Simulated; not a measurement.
`F[SiH2][SiH3]` + `O[SiH3]` → `[SiH3]O[SiH2][SiH3]` + H–F at 298.15 K and 1 bar (ligand exchange at the Si–F bond).

Computed with an electronic-structure code on PBE0-D4/def2-TZVP structures; ΔE is electronic, products minus reactants. CCSD(T)/CBS is the MP2 limit (def2-TZVPP, def2-QZVPP) plus CCSD(T) − MP2 in def2-TZVPP, frozen cores. This one scheme is used for every species. Each species was taken in one conformer, which may not be the lowest.

| species | CCSD(T)/CBS energy (Eh) | H − E (kJ/mol) | S (J/(mol·K)) |
| --- | --- | --- | --- |
| `F[SiH2][SiH3]` | -681.00067 | 133.5 | 311.5 |
| `O[SiH3]` | -366.69042 | 113.5 | 257.8 |
| `[SiH3]O[SiH2][SiH3]` | -947.28799 | 213.1 | 395.0 |
| H–F | -100.39570 | 33.5 | 173.6 |

H − E and S are ideal-gas, rigid-rotor, harmonic terms from PBE0-D4/def2-TZVP, for one conformer and one mirror image of each species. 1 Eh = 2625.50 kJ/mol, R = 8.31446 J/(mol·K).

Task: By hand: ΔE, ΔH, ΔS and ΔG.

Result: ΔE = (-947.28799) + (-100.39570) − (-681.00067) − (-366.69042) = 0.00740 Eh = 19.4 kJ/mol. Δ(H − E) = 213.1 + 33.5 − 133.5 − 113.5 = -0.4, so ΔH = 19.0 kJ/mol. ΔS = 395.0 + 173.6 − 311.5 − 257.8 = -0.7 J/(mol·K). ΔG = 19.0 − 298.15 × (-0.7)/1000 = 19.2 kJ/mol.

Task: By hand: the equilibrium constant, and the temperature at which ΔG would vanish if ΔH and ΔS stayed fixed.

Result: log₁₀ K = −ΔG/(RT ln 10) = -3.4. ΔH and −TΔS have one sign here, so there is no such temperature. One of them is within its doubt of zero, so this could turn.

The number of gas molecules stays the same, so ΔS is small and ΔH decides. A doubt of 5 kJ/mol in ΔE shifts log₁₀ K by 0.9 here. Other conformers and mirror images would add mixing entropy, several J/(mol·K) or more a flexible species. Modes under 60 cm⁻¹, often nearly free rotors, make the harmonic entropy too high. These are equilibria of isolated gas molecules and say nothing of rates. Largest T1 diagnostic: 0.012 (customary marks: 0.02 for closed shells, 0.045 for open ones).

Wall-clock times of runs on species here (2 to 12 atoms): CCSD(T)/def2-QZVPP single point, 0.75 s on 2 threads; PBE0-D4/def2-TZVPP single point (4 runs), 0.15 to 2.7 s each on 2 to 4 threads; PBE0-D4/def2-TZVP relaxation (4 runs), 0.76 s to 3.1 min each on 2 to 4 threads; MP2/def2-QZVPP single point (3 runs), 4.3 to 19 s each on 2 to 4 threads; CCSD(T)/def2-TZVPP single point (4 runs), 0.25 to 74 s each on 2 to 4 threads; PBE0-D4/def2-TZVP vibrational analysis (4 runs), 1.2 s to 2.3 min each on 2 to 4 threads. The processor wasn't recorded. The program was a development build.
